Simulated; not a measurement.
Results of a calculation; reference values are marked as such.
Re I, 75 electrons, occupied as [Xe] 4f14 5d5 6s2.

Code: a radial shooting solver on a logarithmic mesh with Libxc functionals. Model: scalar-relativistic Kohn-Sham, PBEsol, spin-polarised, spherical densities, finite nucleus; open shells are filled with parallel spins first (spin-orbit coupling, left out, can overturn this in heavy ions); Fermi nuclear charge, rms radius 5.3698 fm.

Energy parts (eV):
part                       energy
total                  -454014.55
kinetic                 501481.80
electron-nucleus      -1123856.24
Hartree                 177221.55
exchange-correlation     -8861.66

Orbitals (lengths in bohr, moments of r in powers of bohr; <r^-3> diverges for s and p1/2):
[
 {"orbital": "1s up", "occ.": "1", "eigenvalue (eV)": "-71609.74", "<r^-3>": "-", "<1/r>": "88.69", "<r>": "0.01804"},
 {"orbital": "1s down", "occ.": "1", "eigenvalue (eV)": "-71609.75", "<r^-3>": "-", "<1/r>": "88.69", "<r>": "0.01804"},
 {"orbital": "2s up", "occ.": "1", "eigenvalue (eV)": "-12416.66", "<r^-3>": "-", "<1/r>": "20.75", "<r>": "0.07625"},
 {"orbital": "2s down", "occ.": "1", "eigenvalue (eV)": "-12416.43", "<r^-3>": "-", "<1/r>": "20.75", "<r>": "0.07624"},
 {"orbital": "2p up", "occ.": "3", "eigenvalue (eV)": "-10840.11", "<r^-3>": "20790", "<1/r>": "18.75", "<r>": "0.06835"},
 {"orbital": "2p down", "occ.": "3", "eigenvalue (eV)": "-10839.92", "<r^-3>": "20790", "<1/r>": "18.75", "<r>": "0.06835"},
 {"orbital": "3s up", "occ.": "1", "eigenvalue (eV)": "-2874.136", "<r^-3>": "-", "<1/r>": "7.688", "<r>": "0.1975"},
 {"orbital": "3s down", "occ.": "1", "eigenvalue (eV)": "-2874.056", "<r^-3>": "-", "<1/r>": "7.688", "<r>": "0.1975"},
 {"orbital": "3p up", "occ.": "3", "eigenvalue (eV)": "-2409.056", "<r^-3>": "4660", "<1/r>": "7.084", "<r>": "0.1979"},
 {"orbital": "3p down", "occ.": "3", "eigenvalue (eV)": "-2408.967", "<r^-3>": "4660", "<1/r>": "7.084", "<r>": "0.1979"},
 {"orbital": "3d up", "occ.": "5", "eigenvalue (eV)": "-1880.734", "<r^-3>": "595.2", "<1/r>": "6.689", "<r>": "0.1793"},
 {"orbital": "3d down", "occ.": "5", "eigenvalue (eV)": "-1880.576", "<r^-3>": "595.2", "<1/r>": "6.689", "<r>": "0.1793"},
 {"orbital": "4s up", "occ.": "1", "eigenvalue (eV)": "-599.1430", "<r^-3>": "-", "<1/r>": "3.274", "<r>": "0.4407"},
 {"orbital": "4s down", "occ.": "1", "eigenvalue (eV)": "-598.9317", "<r^-3>": "-", "<1/r>": "3.274", "<r>": "0.4407"},
 {"orbital": "4p up", "occ.": "3", "eigenvalue (eV)": "-446.5126", "<r^-3>": "1091", "<1/r>": "2.971", "<r>": "0.4687"},
 {"orbital": "4p down", "occ.": "3", "eigenvalue (eV)": "-446.3111", "<r^-3>": "1091", "<1/r>": "2.971", "<r>": "0.4687"},
 {"orbital": "4d up", "occ.": "5", "eigenvalue (eV)": "-254.8206", "<r^-3>": "119.7", "<1/r>": "2.647", "<r>": "0.5002"},
 {"orbital": "4d down", "occ.": "5", "eigenvalue (eV)": "-254.5792", "<r^-3>": "119.8", "<1/r>": "2.648", "<r>": "0.5000"},
 {"orbital": "4f up", "occ.": "7", "eigenvalue (eV)": "-42.1051", "<r^-3>": "20.90", "<1/r>": "2.159", "<r>": "0.5827"},
 {"orbital": "4f down", "occ.": "7", "eigenvalue (eV)": "-41.6400", "<r^-3>": "21.05", "<1/r>": "2.168", "<r>": "0.5784"},
 {"orbital": "5s up", "occ.": "1", "eigenvalue (eV)": "-85.7495", "<r^-3>": "-", "<1/r>": "1.289", "<r>": "1.039"},
 {"orbital": "5s down", "occ.": "1", "eigenvalue (eV)": "-83.7622", "<r^-3>": "-", "<1/r>": "1.301", "<r>": "1.031"},
 {"orbital": "5p up", "occ.": "3", "eigenvalue (eV)": "-47.8255", "<r^-3>": "161.1", "<1/r>": "1.084", "<r>": "1.213"},
 {"orbital": "5p down", "occ.": "3", "eigenvalue (eV)": "-45.2236", "<r^-3>": "166.2", "<1/r>": "1.097", "<r>": "1.202"},
 {"orbital": "5d up", "occ.": "5", "eigenvalue (eV)": "-6.4322", "<r^-3>": "8.024", "<1/r>": "0.6947", "<r>": "1.897"},
 {"orbital": "5d down", "occ.": "0", "eigenvalue (eV)": "-3.4568", "<r^-3>": "7.575", "<1/r>": "0.6668", "<r>": "2.041"},
 {"orbital": "6s up", "occ.": "1", "eigenvalue (eV)": "-6.6126", "<r^-3>": "-", "<1/r>": "0.4266", "<r>": "2.978"},
 {"orbital": "6s down", "occ.": "1", "eigenvalue (eV)": "-4.8365", "<r^-3>": "-", "<1/r>": "0.3883", "<r>": "3.254"}
]

The highest occupied level is 6s down at -4.837 eV. The electron density at the nucleus is 1.647e+06 e/bohr^3 (large components only). Summed over all electrons, <r^2> = 67.78 bohr^2, which gives a Langevin (diamagnetic) susceptibility term of -53.7 x 10^-6 cm^3/mol. Spin moment in Bohr magnetons: 5.

Time and hardware: the run behind this needed 0.31 s on one thread (processor not recorded).
